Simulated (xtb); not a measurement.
Br4Sn, triplet, at a GFN2-xTB geometry (such geometries of metal compounds can be far from the true shape) (a higher spin typed on purpose: for a closed-shell molecule this is an excited state). Base run: GFN2-xTB in xtb 6.7.1.

Input for xtb:
```
$ xtb mol.xyz --gfn 2 --chrg 0 --uhf 2 --json

# file mol.xyz
5

Br    -0.97354049     2.40773642    -0.82306941
Sn    -0.00000000     0.00000000     0.00000000
Br    -1.87526805    -1.93047420    -0.42315263
Br     0.59546147     0.12105192     2.65578446
Br     2.25334707    -0.59831415    -1.40956242
```

Variants of this job, named by their change:

```tsv
change	ΔE vs base (kcal/mol)	SCF cycles
base	0.000	20
charge = 2; multiplicity = 3	785.3	25
charge = 0; multiplicity = 5	158.4	33
charge = -1; multiplicity = 2	-233.7	15
charge = 1; multiplicity = 2	327.7	20
charge = 1; multiplicity = 4	345.0	23
charge = 0; multiplicity = 7	331.3	26
charge = 0; multiplicity = 1	-13.89	16
```

All states are at the same geometry, so the differences are vertical. In GFN-xTB differences between charges lack an empirical shift and aren't ionisation energies, and spin states lack spin polarisation.
